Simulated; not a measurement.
A set of 12 reactions (ligand exchange), with CCSD(T)/CBS values in kJ/mol:

```csv
reaction,ΔE
`CC#C[SiH3]` + `CCS` → `CCS[SiH3]` + `C#CC`,-15.9
`CBO[SiH2][SiH3]` + `NCF` → `CBNCF` + `O[SiH2][SiH3]`,6.4
`BB(C)I` + `O[SiH2]S[SiH3]` → `BO[SiH2]S[SiH3]` + `CBI`,-130.8
`[SiH3][SiH2][SiH2][SiH3]` + `BNC=C` → `BN(C=C)[SiH2][SiH3]` + `[SiH3][SiH3]`,-14.0
`[SiH3][CH]1[AlH][SiH2]1` + `[OH][Al]([Cl])[Cl]` → `[SiH3][O][Al]([Cl])[Cl]` + `[CH2]1[AlH][SiH2]1`,-51.7
`C[SiH](C)CO` + `Cl[SiH2][NH][GeH3]` → `C[SiH](C)[N]([GeH3])[SiH2]Cl` + CH₃OH,-91.6
`C=C(Cl)[SiH2][SiH3]` + `O=C(O)O` → `O=C(O)O[SiH2][SiH3]` + `C=CCl`,-75.1
`C[SiH2][AlH][CH2]Cl` + `O[SiH3]` → `C[SiH2]O[SiH3]` + `[AlH2][CH2]Cl`,-89.9
`N=C(O)[O][InH2]` + `[SiH3]N[SiH3]` → `[SiH3][N]([SiH3])[InH2]` + `N=C(O)O`,13.6
`CC([SiH3])[SiH2]F` + `OBF` → `FBO[SiH3]` + `CC[SiH2]F`,-84.3
`OCOC[SiH3]` + `N=CF` → `F/C=N/[SiH3]` + `COCO`,-68.3
`C=C[SiH](O)O` + `O[Si](O)(F)F` → `O[SiH](O)O[Si](O)(F)F` + `C=C`,-136.4
```

Calculated with an electronic-structure code (gas phase, PBE0-D4/def2-TZVP geometries, no zero-point term in ΔE). CCSD(T)/CBS is the MP2 limit (def2-TZVPP, def2-QZVPP) plus CCSD(T) − MP2 in def2-TZVPP, frozen cores. This one scheme is used for every species. DFT in def2-TZVPP. B3LYP here is the variant with VWN-RPA as its local correlation; programs differ in this. Elements past krypton have def2 core potentials. For Ge, I, In outer-core shells are correlated without core-valence functions, which leaves a few kJ/mol of doubt a bond. Scalar relativity is left out up to krypton. One conformer a species, not always the lowest. Close contacts that the SMILES don't draw, and that count in the energies: I···B 2.66 Å in `BB(C)I`; H···Al 1.90 Å in `[SiH3][CH]1[AlH][SiH2]1`; Cl···Al 2.46 Å in `C[SiH2][AlH][CH2]Cl`.

Problem. Give the mean, mean absolute and largest difference (level minus CCSD(T)/CBS, kJ/mol) for: PBE-D4, r2SCAN-D4, PBE0-D4, B3LYP-D4, ωB97X-V, ωB97M-V, B2PLYP, PBE, r2SCAN, PBE0, CCSD(T)/def2-TZVPP, MP2/def2-QZVPP, HF/CBS(def2), MP2/CBS(def2). (Best estimate.)

Solution. The calculation gave: 
| level | mean | mean absolute | largest |
| --- | --- | --- | --- |
| PBE-D4 | 12.5 | 12.9 | 29.3 |
| r2SCAN-D4 | 4.8 | 5.0 | 11.7 |
| PBE0-D4 | 8.0 | 8.3 | 18.9 |
| B3LYP-D4 | -0.6 | 3.9 | -11.9 |
| ωB97X-V | 0.9 | 2.7 | 7.1 |
| ωB97M-V | 0.4 | 1.9 | 4.3 |
| B2PLYP | -1.6 | 5.8 | -13.6 |
| PBE | 13.1 | 14.0 | 27.3 |
| r2SCAN | 5.0 | 5.4 | 12.8 |
| PBE0 | 8.5 | 9.2 | 20.6 |
| CCSD(T)/def2-TZVPP | -0.2 | 1.3 | 3.6 |
| MP2/def2-QZVPP | -2.4 | 3.4 | -7.6 |
| HF/CBS(def2) | -14.7 | 22.1 | -54.8 |
| MP2/CBS(def2) | -2.0 | 3.5 | -6.7 |

The largest T1 diagnostic in the set is 0.016, for `N=C(O)[O][InH2]` (customary mark 0.02).

CCSD(T)/CBS is a level of theory with its own doubt, and the functionals carry their triple-zeta basis error, so these figures describe this set and don't rank the functionals.

Wall times of runs on species here (5 to 19 atoms): PBE-D4/def2-TZVPP single point (48 runs), 0.55 to 13 s each on 2 to 4 threads, plus one NVIDIA H100 GPU for 4 of the runs; wB97X-V/def2-TZVPP single point (48 runs), 1.5 to 17 s each on 2 to 4 threads, plus one NVIDIA H100 GPU for 4 of the runs; MP2/def2-QZVPP single point (37 runs), 2.8 to 51 s each on 2 to 4 threads, plus one NVIDIA H100 GPU for 5 of the runs; PBE0-D4/def2-TZVP vibrational analysis (37 runs), 12 s to 6.6 min each on 2 to 4 threads, plus one NVIDIA H100 GPU for 4 of the runs. They ran on various AMD EPYC, Arm Neoverse and Intel Xeon processors (where recorded). Some hosts and some GPUs were shared with other jobs. The program was a development build.
